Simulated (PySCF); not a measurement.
A PySCF script (with the pyscf-properties extension) for the NMR shieldings of SMILES C#C[CH2][GaH][CH](C)C, C6H11Ga, on a GFN2-xTB geometry:

```python
import basis_set_exchange as bse
import numpy as np
from pyscf import gto, dft
from pyscf.prop import nmr

atoms = """
C     4.225493   -0.676380   -0.548206
C     3.123373   -1.028105   -0.226596
C     1.777811   -1.378357    0.148568
Ga    0.684074    0.384430    0.020905
C    -1.336883    0.629754    0.472853
C    -2.069975   -0.706062    0.339573
C    -1.903717    1.702067   -0.459323
H     5.207741   -0.427431   -0.820374
H     1.759011   -1.787674    1.166367
H     1.378263   -2.142445   -0.530042
H     1.480843    1.671208   -0.520370
H    -1.460818    0.980717    1.507146
H    -2.043560   -1.059281   -0.693456
H    -1.596442   -1.463002    0.970934
H    -3.114528   -0.616957    0.642471
H    -2.929141    1.961344   -0.190906
H    -1.293850    2.608646   -0.403670
H    -1.896456    1.353844   -1.494197
"""
names = dict.fromkeys(["C", "Ga", "H"], "pcSseg-1")
basis = {el: gto.basis.parse(bse.get_basis(n, elements=[el], fmt="nwchem")) for el, n in names.items()}
mol = gto.M(atom=atoms, basis=basis, charge=0, verbose=0)
mf = dft.RKS(mol, xc="PBE0")
mf.grids.level = 2
mf.grids.alignment = dft.numint.BLKSIZE   # the property module wants whole blocks of grid points
mf.conv_tol = 1e-9
mf.kernel()

calc = nmr.RKS(mf)   # GIAO
C = mf.mo_coeff
Co = C[:, mf.mo_occ > 0]
resp = mf.gen_response(singlet=True, hermi=2)
def vind(x):   # induced exchange potential for any number of trial vectors
    d = np.einsum("pi,xij,qj->xpq", C, 2 * x.reshape(-1, C.shape[1], Co.shape[1]), Co, optimize=True)
    return np.einsum("xpq,pi,qj->xij", resp(d - d.transpose(0, 2, 1)), C, Co, optimize=True).ravel()
mo1, _ = nmr.rhf.solve_mo1(calc, with_cphf=vind)
sigma = calc.kernel(mo1)
for i, s in enumerate(sigma):   # ppm
    print("%2d %-2s %9.2f" % (i, mol.atom_pure_symbol(i), np.trace(s) / 3))
```

Task: What does it print?

Result: 
```
 0 C     113.89
 1 C      97.44
 2 C     176.50
 3 Ga   1102.87
 4 C     152.03
 5 C     164.14
 6 C     164.41
 7 H      30.25
 8 H      29.76
 9 H      29.71
10 H      24.73
11 H      30.24
12 H      30.66
13 H      29.96
14 H      30.22
15 H      30.15
16 H      29.64
17 H      30.66
```

These numbers come from an equivalent density-fitted implementation of the same equations, which agrees with the script to about 0.01 ppm for H and up to a few tenths of a ppm for heavy atoms, so last digits may differ.

Relativistic effects, spin–orbit coupling among them, are left out; they matter for Ga and for the light atoms bonded to it.

Size and cost of the density-fitted run: 198 basis functions, 66 s wall time on 1 thread of an Arm Neoverse N1, shared host; peak memory 1 GiB.
